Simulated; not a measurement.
System: NO2, charge 0, multiplicity 2. 
Geometry from a B3LYP-D3(BJ)/def2-TZVP optimisation:
```xyz
3

N     -0.0002     0.0281    -0.3196
O      1.0977    -0.0235     0.1382
O     -1.0975    -0.0011     0.1415
```
Charge 0, spin multiplicity 2.

Property: vertical electron affinity (to the singlet state of charge -1; a negative value means that the extra electron is unbound and the number depends on the basis; each state is the SCF solution reached for its spin; for the singlet T1 is 0.026), in eV. Valence correlation only, unless marked. UHF or UKS for open shells. Spin-orbit coupling is left out. No relativistic terms. Anions need diffuse functions: aug- sets have them; def2-D sets add few. CBS(X,Y): correlation extrapolated as X^-3; Hartree-Fock from the larger set. [CCSD(T)-MP2]/basis is that difference in the basis named.

RI-MP2/CBS(aug-cc-pVTZ,aug-cc-pVQZ)+[CCSD(T)-MP2]/aug-cc-pVTZ gives 1.42 eV.

Another calculation gave 1.31 eV. Which level was it?
A) PBE/def2-TZVPD
B) CAM-B3LYP/def2-TZVPD
C) PBE0/def2-TZVPD
D) wB97X-V/def2-TZVPD

D, wB97X-V/def2-TZVPD. The others give 1.07 (PBE), 1.45 (CAM-B3LYP), 1.19 (PBE0) eV.
